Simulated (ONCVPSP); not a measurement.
**Before and after: ONCV potential for Cf (Z = 98)**

ONCVPSP 4.0.1 input, shortened (lines: element, Z, core and valence counts, functional; n l f; lmax; l rc ep ncon nbas qcut; lloc lpopt rc5 dvloc0; l nproj debl; icmod fcfact rcfact), LDA (Perdew-Wang 92), scalar-relativistic:

```
  Cf 98.00   13    5  -001012      upf
    1    0    2.00
    2    0    2.00
    2    1    6.00
    3    0    2.00
    3    1    6.00
    3    2   10.00
    4    0    2.00
    4    1    6.00
    4    2   10.00
    4    3   14.00
    5    0    2.00
    5    1    6.00
    5    2   10.00
    5    3    9.00
    6    0    2.00
    6    1    6.00
    6    2    1.00
    7    0    2.00
    3
    0    2.25    0.00    5    9    6.60
    1    1.55    0.00    4    7    4.30
    2    3.85    0.00    5    9    4.80
    3    1.60    0.00    3    8   12.20
    4    3    1.55    3.00
    0    2    2.20
    1    2    0.60
    2    2    1.00
    3    1    2.20
    2    0.65    1.05
```

In the p channel the program set the typed energies aside and used -1.002, 0.250 Ha.

Change: all radii but the core radius scaled by about 0.95 (s 2.14, p 1.48, d 3.66, f 1.52 bohr); local potential polynomial inside 1.48 bohr (lpopt 3, dvloc0 3 Ha).

Cutoffs: the cutoffs (Ha) at which the residual kinetic energy of the hardest occupied pseudo-wave falls to 1 and 0.1 mHa per electron; they do not see the model core or the augmentation charge, which bear on the density cutoff. Errors are all-electron minus pseudo energies relative to the spin-unpolarised reference configuration.

Problem. What does the change do?

Solution. The potential gets neither clearly harder nor softer (52 Ha and 62 Ha → 56 Ha and 67 Ha); the errors of the 4 common tests hardly move; neither file shows a bound ghost.

| quantity | base | changed |
| --- | --- | --- |
| cutoff, loose | 52 Ha | 56 Ha |
| cutoff, tight | 62 Ha | 67 Ha |
| loose cutoff by channel | s 15 Ha, p 52 Ha, d 5.8 Ha, f 52 Ha | s 16 Ha, p 56 Ha, d 6.0 Ha, f 54 Ha |
| bound ghosts | none | none |
| GHOST(+) flags under 300 eV | none | s at 188.0 eV |
| error for 5f10 6s2 6p6 6d0 7s2, meV [ΔE -4.91 eV] | -105 | -102 |
| error for 5f10 6s2 6p6 6d0 7s1, meV [ΔE 1.95 eV] | -106 | -106 |
| error for 5f10 6s2 6p6 6d0 7s0, meV [ΔE 14.53 eV] | -106 | -109 |
| error for 5f10 6s2 6p5 6d0 7s2, meV [ΔE 24.40 eV] | -182 | -195 |
| rms error of d²Exc/dni dnj with the model core, mHa | 0.87 | 0.83 |

Two timed runs behind this needed 5.9 s of wall time each, on one thread (processor not recorded).
